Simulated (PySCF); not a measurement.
Trends in electronic spectra. Theory: TDDFT CAM-B3LYP/def2-SVPD, vertical, gas phase, core orbitals frozen in the response (PySCF 2.14.0, density-fitted response routines). Geometries: GFN2-xTB; one conformer of each isolated species. Triplets are in the Tamm–Dancoff approximation. Ions are computed without counter-ions or solvent.

Question: Rank by computed S1–T1 gap, lowest first.
A. `F[Si@H](N[SiH3])C[SiH3]`
B. `C=COC(F)F`
C. `C1(=C[PH2+]CC1)C(F)(F)F`
D. `F/C=C/OCF`
E. `[H]/N=C1\CC[C@@H]1C(F)F`
F. `C[Si@H](N)[SiH2][SiH2]F`
G. `COc1nnco1`
H. `N#CC1=CP=C(Cl)C=P1`

Answer: A (0.32 eV), F (0.48 eV), E (0.70 eV), G (1.56 eV), H (1.72 eV), D (2.31 eV), C (2.53 eV), B (2.81 eV).

```
                  SMILES  S1−T1 (eV)  S1 (eV)  T1 (eV)    S1 mainly    T1 mainly  f(S1)
F[Si@@H](C[SiH3])N[SiH3]        0.32     6.59     6.27    H→L (81%)    H→L (76%)  0.006
 C[Si@H](N)[SiH2][SiH2]F        0.48     5.64     5.16    H→L (88%)  H-1→L (46%)  0.021
 [H]/N=C1\CC[C@@H]1C(F)F        0.70     5.13     4.43    H→L (93%)    H→L (91%)  0.003
               COc1nnco1        1.56     6.17     4.60  H-1→L (96%)    H→L (89%)  0.002
         N#Cc1cpc(Cl)cp1        1.72     4.00     2.28    H→L (37%)    H→L (91%)  0.029
               F/C=C/OCF        2.31     6.63     4.33    H→L (52%)  H→L+1 (94%)  0.015
   FC(F)(F)C1=C[PH2+]CC1        2.53     6.76     4.23    H→L (95%)    H→L (92%)  0.269
               C=COC(F)F        2.81     7.33     4.51    H→L (74%)    H→L (87%)  0.172
```

H and L stand for HOMO and LUMO. For `C[Si@H](N)[SiH2][SiH2]F`, `COc1nnco1` and `F/C=C/OCF` the leading configurations of S1 and T1 differ. Singlets come from full response and triplets from the Tamm–Dancoff approximation.

Cost: 8 timed runs behind this (TDDFT CAM-B3LYP/def2-SVPD; inputs of 10 to 16 atoms) needed 16 s to 2.8 min of wall time each (median 42 s), on one thread of various Arm Neoverse processors (where recorded). Some hosts were shared, so the times are rough.
